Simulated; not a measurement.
CH₃O₃Re⁻, that is ReO3(CH3) with one electron more. Total charge -1; doublet. Geometry PBE0-D4/def2-SVPD; atoms count from 1.

```xyz
8

Re   -0.5569   -0.6751   -0.5944
O    -1.2929    0.7261   -1.4082
O     0.5364   -1.5256   -1.6461
O    -1.7243   -1.4824    0.4138
C     0.6172    0.5530    0.6467
H     1.1646    1.2742    0.0195
H     1.3266    0.0009    1.2831
H    -0.0706    1.1290    1.2856
```

In the def2 sets Re takes a core potential; there is no spin–orbit coupling. The highest occupied level of the relaxed charge -1 doublet lies above zero (up to 0.12 eV). By energy differences its removal costs 1.34 eV (each at its own geometry, to the charge 0 singlet, at PBE0-D4/def2-TZVPD); the vertical value is larger still, so the positive level points to self-interaction error. No other spin state of charge -1 was run.

Question: Estimate the Mulliken populations from the PBE0/def2-TZVPD orbitals of the program.

Answer: 
| atom | charge (e) | spin (α − β) | d electrons |
| --- | --- | --- | --- |
| Re1 | 1.43 | 0.71 | 4.40 |
| O2 | -0.75 | 0.29 | – |
| O3 | -0.73 | -0.01 | – |
| O4 | -0.73 | 0.01 | – |
| C5 | -0.92 | -0.01 | – |
| H6 | 0.21 | 0.01 | – |
| H7 | 0.27 | 0.00 | – |
| H8 | 0.22 | 0.00 | – |
Mulliken values and Mayer orders depend strongly on the basis. With diffuse functions, as here, like atoms can get unlike values, and bond orders can come out too low or too high.

Question: Where does the spin sit?

Answer: Summed by element: Re 0.71, O 0.28, C -0.01, H 0.01, of 1 unpaired in all. Largest on single atoms: Re1 0.71, O2 0.29, H6 0.01.

Question: And the Mayer bond orders between bonded heavy atoms (over 0.3)?

Answer: Re1–O2 1.52 (1.78 Å); Re1–O3 1.61 (1.74 Å); Re1–O4 1.61 (1.74 Å); Re1–C5 0.86 (2.10 Å).
